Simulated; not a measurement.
All-electron atom: the uranium ion U3+ in [Rn] 5f(5/2: 2, 7/2: 0) 7s1 (not the ground configuration). Method: Dirac Kohn-Sham, PBE, spin-unpolarised, spherical densities, finite nucleus; Fermi nuclear charge, rms radius 5.8571 fm; computed with a radial shooting solver on a logarithmic mesh with Libxc functionals.

Normalised radial functions P(r) = r R(r) (large component), r in bohr:

r,5d5/2,5f5/2
0.0006342,0.0000,0.0000
0.0008664,0.0000,0.0000
0.001184,0.0000,0.0000
0.001617,0.0001,0.0000
0.002209,0.0001,0.0000
0.003018,0.0003,0.0000
0.004123,0.0008,0.0000
0.005632,0.0020,0.0000
0.007695,0.0046,0.0001
0.01051,0.0105,0.0002
0.01436,0.0233,0.0005
0.01962,0.0496,0.0015
0.0268,0.0997,0.0042
0.03633,0.1827,0.0110
0.04963,0.3051,0.0282
0.0678,0.4340,0.0665
0.09262,0.4772,0.1406
0.1265,0.2998,0.2580
0.1729,-0.1413,0.3916
0.2362,-0.6015,0.4561
0.3226,-0.6055,0.3345
0.4408,0.0511,-0.0188
0.6022,0.9036,-0.4888
0.8227,1.2360,-0.8433
1.124,0.9071,-0.9154
1.523,0.4122,-0.7447
2.081,0.1075,-0.4621
2.843,0.0145,-0.2126
3.884,0.0008,-0.0670
5.306,0.0000,-0.0124
7.249,0.0000,-0.0011
9.903,0.0000,0.0000

5d5/2: eigenvalue -124.33 eV, 2 radial nodes at r = 0.159, 0.433 bohr, <r> = 0.893 bohr, 90 % of the charge inside 1.30 bohr. 5f5/2: eigenvalue -31.289 eV, 1 radial node at r = 0.435 bohr, <r> = 1.33 bohr, 90 % of the charge inside 2.10 bohr.

The calculation behind this took 0.21 s of wall time on one thread (processor not recorded).
